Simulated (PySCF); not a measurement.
Match the calculated data to a structure.

All candidates are C3H8GeSi.

- Valence photoelectron: vertical ionisation energy: 9.93 eV [ΔSCF wB97X-D/def2-SVPD]
- NMR, other nuclei: isotropic shieldings of nuclei other than C and H, by class: 429 (1 Si), 1470 (1 Ge) ppm [GIAO PBE/pcSseg-2]
- Rotational structure: rotational constants A, B, C: 8.779, 0.750, 0.706 GHz [PBE0-D3(BJ)/def2-SVP]
- 13C NMR: chemical shifts (computed TMS as zero) by class: 123.3 (1 C), 109.2 (1 C), -3.9 (1 C) ppm [GIAO PBE/pcSseg-2]
- Dipole: 1.13 D [wB97X-D/def2-SVPD]
- UV, strongest line: among the 10 lowest singlet transitions: S6 at 7.83 eV (158 nm, f = 1.254) [TDDFT wB97X-D/def2-SVPD]
- 1H NMR: chemical shifts (computed TMS as zero) by class: 4.52 (2 H), 4.28 (3 H), 0.42 (3 H) ppm [GIAO PBE/pcSseg-2]
- Triplet: lowest triplet excitation (Tamm–Dancoff): 4.70 eV [TDA wB97X-D/def2-SVPD]

The electronic properties come from PySCF, for the isolated species, density fitting. Levels stand in brackets. Geometry: PBE0-D3(BJ)/def2-SVP; no solvent, vibrations or thermal averaging. Relativistic effects, spin–orbit coupling among them, are left out although an element past zinc is present. NMR values are class means; diastereotopic atoms form classes of their own.

Task: Which candidate is it?
A. `C#[C][Ge@H]([CH3])[SiH3]`
B. `C#C[C@@H]([SiH3])[GeH3]`
C. `[CH3][GeH2][C]#C[SiH3]`
D. `CC#C[SiH2][GeH3]`
E. `CC#[C][GeH2][SiH3]`

Result: C. It is `[CH3][GeH2][C]#C[SiH3]`. Numbering: `[CH3:1][GeH2:2][C:3]#[C:4][SiH3:5]`. 3 carbons fall into 3 classes; from least to most shielded: alkyne carbon [C3] (123.3 ppm), alkyne carbon [C4] (109.2 ppm), sp3 carbon bound to germanium [C1] (-3.9 ppm). Hydrogen classes from least to most shielded: 2 H on a germanium bonded to 2 C and 2 H, Ge2 (4.52 ppm), 3 H on an SiH3 silicon, Si5 (4.28 ppm), 3 H on an sp3 carbon bound to germanium, C1 (0.42 ppm). The other shieldings belong to: 429 ppm, SiH3 silicon [Si5]; 1470 ppm, germanium bonded to 2 C and 2 H [Ge2]. The first electron is taken from the HOMO, whose largest Löwdin shares are 0.35 on an alkyne carbon, 0.34 on an alkyne carbon, 0.07 on the sp3 carbon bound to germanium and 0.07 on the SiH3 silicon. By its constants the optimised geometry is an asymmetric top. NMR values of atoms bound to Ge lack the spin–orbit term that these neighbours bring.

The others, at the same levels:
- `C#[C][Ge@H]([CH3])[SiH3]` fails: its computed 13C shifts are 101.0 (1 C), 90.4 (1 C), -1.5 (1 C) ppm, 1H shifts are 4.65 (1 H), 3.71 (3 H), 2.03 (1 H), 0.50 (3 H) ppm and vertical ionisation energy is 9.56 eV (against 9.93 eV).
- `C#C[C@@H]([SiH3])[GeH3]` fails: its computed 13C shifts are 87.4 (1 C), 71.0 (1 C), -1.5 (1 C) ppm, 1H shifts are 4.22 (3 H), 4.22 (3 H), 1.79 (1 H), 1.63 (1 H) ppm and rotational constant A is 2.796 GHz (against 8.779 GHz).
- `CC#[C][GeH2][SiH3]` fails: its computed 13C shifts are 114.0 (1 C), 78.7 (1 C), 5.8 (1 C) ppm, 1H shifts are 4.44 (2 H), 3.75 (3 H), 1.95 (3 H) ppm and vertical ionisation energy is 9.30 eV (against 9.93 eV).
- `CC#C[SiH2][GeH3]` fails: its computed 13C shifts are 118.0 (1 C), 77.7 (1 C), 6.1 (1 C) ppm, 1H shifts are 4.57 (2 H), 3.60 (3 H), 2.01 (3 H) ppm and vertical ionisation energy is 9.34 eV (against 9.93 eV).

Wall time of the runs with 13 atoms in the input: PBE0-D3(BJ)/def2-SVP geometry optimisation (2 runs), 41 to 52 s each; PBE/pcSseg-2 NMR shielding (5 runs), 62 to 68 s each; TDDFT wB97X-D/def2-SVPD (4 runs), 70 to 96 s each. They ran on one thread of Arm Neoverse V1 or Arm Neoverse V2. Each time covers all that its run computed. The hosts were shared, so the times are rough.
